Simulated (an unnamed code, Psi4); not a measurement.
Intermolecular potential of CHF3 ··· H6Si2 (SMILES FC(F)F and [SiH3][SiH3]). Monomers: optimised at B3LYP-D3(BJ) (def2-TZVP), held rigid. Orientation: a higher rigid-body minimum at GFN2-xTB. The monomers approach along the line of their centres of mass (distance R); nothing else relaxes.

Geometry at R = 3.84 Å (first 5 atoms: monomer A):
```
13

F     -0.9127    -0.7869    -0.5376
C      0.0031     0.0520    -0.0345
F      1.1891    -0.5721    -0.0206
F     -0.3373     0.3466     1.2278
H      0.0577     0.9603    -0.6351
Si     2.6864    -0.3553     3.4338
Si     1.3029    -2.2198     3.1091
H      2.4741     0.6376     2.3525
H      4.1119    -0.7652     3.4277
H      2.3842     0.2892     4.7351
H     -0.1231    -1.8122     3.1306
H      1.5264    -3.2193     4.1819
H      1.5945    -2.8553     1.8010
```

- SAPT0/jun-cc-pVDZ, frozen core (Psi4)
- PBE/def2-TZVP, counterpoise-corrected (Psi4)
- revPBE/def2-TZVP, counterpoise-corrected (Psi4)
- CCSD(T)/aug-cc-pVDZ = CCSD(T) on RHF/aug-cc-pVDZ, frozen core, counterpoise-corrected run with the unnamed code

Cost and agreement with CCSD(T)/aug-cc-pVDZ over the 12 points of the scan, with CCSD(T)/aug-cc-pVDZ as yardstick. Costs are rough ratios of core time within Psi4 on shared cores, each with its mean field (Kohn-Sham runs search longer for lower solutions than correlated ones do); the miss is the largest difference from CCSD(T) of the interaction energy, in kcal/mol.

Which is the cheapest of these levels that stays within 0.90 kcal/mol of CCSD(T)/aug-cc-pVDZ?

SAPT0/jun-cc-pVDZ.

```
level              relative cost  largest difference
-----------------  -------------  ------------------
SAPT0/jun-cc-pVDZ              1                0.60
PBE/def2-TZVP                  3                1.21
revPBE/def2-TZVP               3                5.15
```

Costs within a factor of two of each other count as equal.
